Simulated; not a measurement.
Cu(py)(NH2) (C₅H₇CuN₂). Charge 0, multiplicity 3. Geometry B3LYP-D4/def2-SVP, that of the neutral singlet; atoms count from 1.

```tsv
atom	x (Å)	y (Å)	z (Å)
Cu1	1.7410	-0.1317	1.2721
N2	0.1832	-0.0463	0.1604
C3	0.1541	-0.6632	-1.0386
C4	-0.9565	-0.6223	-1.8765
C5	-2.0892	0.0844	-1.4663
C6	-2.0615	0.7234	-0.2247
C7	-0.9118	0.6349	0.5548
H8	1.0579	-1.2051	-1.3258
H9	-0.9274	-1.1402	-2.8369
H10	-2.9769	0.1346	-2.1010
H11	-2.9207	1.2874	0.1428
H12	-0.8528	1.1220	1.5306
N13	3.1828	-0.3078	2.3797
H14	4.0612	-0.3883	1.8581
H15	3.3165	0.5181	2.9714
```

At PBE0-D4/def2-TZVP a singlet of charge 0 lies 2.78 eV below the triplet at the same geometry.

Problem. Estimate the Mulliken populations from the PBE0/def2-TZVP orbitals of the program.

Solution. 
```
atom  charge (e)  spin (α − β)  d electrons
 Cu1        0.11          0.46         9.55
  N2       -0.05          0.29            –
  C3       -0.08          0.25            –
  C4       -0.13         -0.09            –
  C5       -0.20          0.54            –
  C6       -0.13         -0.09            –
  C7       -0.08          0.25            –
  H8        0.10         -0.02            –
  H9        0.11          0.00            –
 H10        0.10         -0.04            –
 H11        0.11          0.00            –
 H12        0.10         -0.02            –
 N13       -0.46          0.49            –
 H14        0.26         -0.01            –
 H15        0.26         -0.01            –
```
Mulliken values depend strongly on the basis.

Problem. Where does the spin sit?

Solution. Summed by element: Cu 0.46, N 0.77, C 0.85, H -0.09, of 2 unpaired in all. Largest on single atoms: C5 0.54, N13 0.49, Cu1 0.46.

Problem. And the Mayer bond orders between heavy atoms (over 0.3)?

Solution. Cu1–N2 0.91 (1.92 Å); Cu1–N13 1.14 (1.83 Å); N2–C3 1.12 (1.35 Å); N2–C7 1.12 (1.35 Å); C3–C4 1.66 (1.39 Å); C4–C5 1.28 (1.40 Å); C5–C6 1.28 (1.40 Å); C6–C7 1.66 (1.39 Å).
